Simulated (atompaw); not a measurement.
# chromium (Cr) PAW (atompaw): all-electron and pseudo phase curves

atompaw 4.2.0.5 input, output lines left out:

```
Cr 24
GGA-PBE scalarrelativistic loggrid 1500 logderivrange -8 5 326
4 4 3 0 0 0
4 0 0.5
4 1 0
3 2 5
0 0 0
c
c
v
v
c
v
v
v
2
1.85 1.35 1.65 1.50
n
n
y
0.25
n
custom polynom2 7 10 vanderbiltortho besselshape
3 0 troulliermartins
1.40
1.35
1.05
1.85
1.85
1.85
```

The phase is arctan(r·u′/u) with u = r·R(r), unwrapped; energies in Ry, scanned from -8 to 5 Ry. A pole is an energy at which the radial function vanishes at the test radius. The pseudo phase is shifted by a multiple of π to meet the all-electron one at the reference energy, and phase errors are pseudo minus all-electron; the curves can meet again beyond the range given. Levels narrower than the energy grid can be missing from the lists of poles.

For each channel, where are the poles, and over which energies does the pseudopotential scatter like the atom?

```json
{"channel": "s", "radius (bohr)": "1.86", "reference energy (Ry)": "-0.50", "poles, all-electron": "-5.45", "poles, pseudo": "-5.45", "unbroken range about the reference energy with phases within 0.05 rad": "the whole range", "phase error 1 Ry above the reference energy (rad)": "+0.000"}
{"channel": "p", "radius (bohr)": "1.86", "reference energy (Ry)": "-0.25", "poles, all-electron": "-3.22", "poles, pseudo": "-3.22, 0.32", "unbroken range about the reference energy with phases within 0.05 rad": "below 0.2", "phase error 1 Ry above the reference energy (rad)": "-3.056"}
{"channel": "d", "radius (bohr)": "1.86", "reference energy (Ry)": "-0.46", "poles, all-electron": "0.35", "poles, pseudo": "0.35", "unbroken range about the reference energy with phases within 0.05 rad": "below 3.5", "phase error 1 Ry above the reference energy (rad)": "+0.000"}
```

Phases in the d channel:

```json
{"E (Ry)": "-8.00", "all-electron": "1.380", "pseudo": "1.381"}
{"E (Ry)": "-7.52", "all-electron": "1.374", "pseudo": "1.375"}
{"E (Ry)": "-7.04", "all-electron": "1.367", "pseudo": "1.368"}
{"E (Ry)": "-6.56", "all-electron": "1.359", "pseudo": "1.360"}
{"E (Ry)": "-6.08", "all-electron": "1.350", "pseudo": "1.351"}
{"E (Ry)": "-5.60", "all-electron": "1.341", "pseudo": "1.341"}
{"E (Ry)": "-5.12", "all-electron": "1.329", "pseudo": "1.330"}
{"E (Ry)": "-4.64", "all-electron": "1.316", "pseudo": "1.317"}
{"E (Ry)": "-4.16", "all-electron": "1.300", "pseudo": "1.300"}
{"E (Ry)": "-3.68", "all-electron": "1.280", "pseudo": "1.280"}
{"E (Ry)": "-3.20", "all-electron": "1.254", "pseudo": "1.255"}
{"E (Ry)": "-2.72", "all-electron": "1.219", "pseudo": "1.220"}
{"E (Ry)": "-2.24", "all-electron": "1.167", "pseudo": "1.168"}
{"E (Ry)": "-1.76", "all-electron": "1.080", "pseudo": "1.081"}
{"E (Ry)": "-1.28", "all-electron": "0.891", "pseudo": "0.891"}
{"E (Ry)": "-0.80", "all-electron": "0.241", "pseudo": "0.241"}
{"E (Ry)": "-0.32", "all-electron": "-1.074", "pseudo": "-1.074"}
{"E (Ry)": "0.16", "all-electron": "-1.495", "pseudo": "-1.495"}
{"E (Ry)": "0.64", "all-electron": "-1.651", "pseudo": "-1.650"}
{"E (Ry)": "1.12", "all-electron": "-1.744", "pseudo": "-1.744"}
{"E (Ry)": "1.60", "all-electron": "-1.822", "pseudo": "-1.821"}
{"E (Ry)": "2.08", "all-electron": "-1.903", "pseudo": "-1.900"}
{"E (Ry)": "2.56", "all-electron": "-2.003", "pseudo": "-1.995"}
{"E (Ry)": "3.04", "all-electron": "-2.147", "pseudo": "-2.127"}
{"E (Ry)": "3.52", "all-electron": "-2.385", "pseudo": "-2.334"}
{"E (Ry)": "4.00", "all-electron": "-2.809", "pseudo": "-2.681"}
{"E (Ry)": "4.48", "all-electron": "-3.419", "pseudo": "-3.207"}
{"E (Ry)": "4.96", "all-electron": "-3.913", "pseudo": "-3.722"}
```

Timing: the atompaw run behind this took 2.9 s of wall time on one thread (processor not recorded).
